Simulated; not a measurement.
Results of a calculation; reference values are marked as such.
Species: Nd4+. Configuration: [Xe] 4f2 (the NIST ground configuration). Level of theory: scalar-relativistic Kohn-Sham, r2SCAN, spin-polarised, spherical densities, finite nucleus; open shells are filled with parallel spins first (spin-orbit coupling, left out, can overturn this in heavy ions); meta-GGA in the generalised Kohn-Sham scheme; Fermi nuclear charge, rms radius 4.9123 fm (a radial shooting solver on a logarithmic mesh with Libxc functionals).

Local quantities along the radius. ELF = 1/(1 + alpha^2) is the electron localisation function; alpha = (tau - tau_W)/tau_unif compares the Pauli kinetic energy density with that of the uniform gas (summed over spins); s = |grad rho|/(2 (3 pi^2)^(1/3) rho^(4/3)) is the reduced gradient. tau is taken from the large components.

r (bohr)     ELF    alpha       s
0.0008358  0.999  0.02396  0.9036
0.0009576  0.999  0.02393  0.8399
0.001106   0.999  0.02404  0.7813
0.001267   0.999  0.02429  0.7335
0.001452   0.999  0.02469  0.6923
0.001663   0.999  0.02527  0.6570
0.001921   0.999  0.02611  0.6254
0.0022     0.999  0.02716  0.6007
0.002521   0.999  0.02852  0.5804
0.002888   0.999  0.03025  0.5643
0.003336   0.999  0.03259  0.5515
0.003821   0.999  0.03543  0.5433
0.004378   0.998  0.03907  0.5386
0.005056   0.998  0.04406  0.5376
0.005793   0.997  0.05027  0.5404
0.006637   0.997  0.05849  0.5469
0.007604   0.995  0.06955  0.5572
0.008781   0.993  0.08580  0.5726
0.01006    0.989   0.1075  0.5914
0.01153    0.981   0.1388  0.6144
0.01321    0.967   0.1846  0.6412
0.01525    0.937   0.2582  0.6720
0.01747    0.883   0.3644  0.7000
0.02002    0.785   0.5231  0.7205
0.02293    0.641   0.7487  0.7222
0.02649    0.475    1.050  0.6873
0.03035    0.364    1.321  0.6081
0.03477    0.324    1.446  0.4934
0.04015    0.359    1.335  0.3725
0.046      0.459    1.085  0.2993
0.0527     0.588   0.8364  0.2803
0.06038    0.693   0.6660  0.3053
0.06973    0.744   0.5859  0.3611
0.07989    0.731   0.6067  0.4254
0.09153    0.646   0.7396  0.4824
0.1049     0.498    1.005  0.5013
0.1211     0.360    1.333  0.4389
0.1387     0.339    1.395  0.3163
0.159      0.441    1.127  0.2252
0.1836     0.613   0.7952  0.2277
0.2103     0.726   0.6143  0.3032
0.241      0.754   0.5713  0.4203
0.2761     0.676   0.6929  0.5585
0.3188     0.426    1.161  0.6626
0.3653     0.220    1.885  0.5574
0.4185     0.243    1.766  0.2742
0.4794     0.491    1.017  0.1641
0.5537     0.712   0.6364  0.2493
0.6344     0.751   0.5765  0.3896
0.7268     0.675   0.6942  0.5399
0.8327     0.494    1.011  0.6647
0.9616     0.309    1.497  0.6775
1.102      0.294    1.550  0.5563
1.262      0.460    1.083  0.4834
1.458      0.681   0.6845  0.5639
1.67       0.774   0.5406  0.7610
1.913      0.766   0.5527   1.075
2.192      0.666   0.7077   1.571
2.532      0.438    1.132   2.468
2.9        0.182    2.122   4.016
3.323      0.042    4.763   7.005
3.807      0.006    12.90   13.27
4.397      0.000    46.72   29.02
5.037      0.000    202.6   68.14

On this mesh the ELF has minima near r = 0.035, 0.14, 0.37, 1.1 bohr, which separate the shells, and maxima near 0.070 (0.74), 0.24 (0.75), 0.63 (0.75), 1.7 (0.77).

Self-consistent cycle (total energy in hartree, residual of the potential): 1: -9611.520126, 1e+01; 2: -9618.884219, 6e+00; 3: -9621.586324, 7e-01; 4: -9621.693704, 3e-01; 5: -9621.708740, 3e-02; 6: -9621.711660, 3e-03; 7: -9621.711759, 7e-04; 8: -9621.711756, 4e-05; 9: -9621.711754, 5e-06.

Run time: the run behind this needed 0.25 s (wall time) on one thread (processor not recorded).
